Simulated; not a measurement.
Isoelectronic series with 16 electrons, all held in the configuration [Ne] 3s2 3p4, which need not be the ground one along the series. All-electron calculation, Dirac Kohn-Sham, PBE, spin-unpolarised, spherical densities, point nucleus; open shells are shared between the two j in proportion to 2j + 1. Program: a radial shooting solver on a logarithmic mesh with Libxc functionals. Total energies (hartree) and orbital eigenvalues (hartree):

\begin{tabular}{lrrr}
ion & E (hartree) & 3p3/2 & 3p1/2 \\ \hline
S & -399.04688 & -0.25653 & -0.25960 \\
Cr8+ & -1028.18239 & -7.31528 & -7.36680 \\
Ge16+ & -1967.10657 & -21.71655 & -21.95594 \\
Zr24+ & -3224.67604 & -43.34535 & -44.06584 \\
Cd32+ & -4813.85061 & -72.24912 & -73.96954 \\
Ba40+ & -6752.2083 & -108.5183 & -112.0737 \\
Gd48+ & -9063.1601 & -152.2740 & -158.9351 \\
Hf56+ & -11777.8747 & -203.6663 & -215.3032 \\
Hg64+ & -14938.3486 & -262.8737 & -282.1910 \\
Ra72+ & -18602.5106 & -330.1037 & -360.9921 \\
Cm80+ & -22853.2633 & -405.5916 & -453.6863 \\
\end{tabular}

Cost: 11 timed runs behind this needed 0.05 to 0.06 s of wall time each (median 0.06 s), on one thread (processor not recorded).
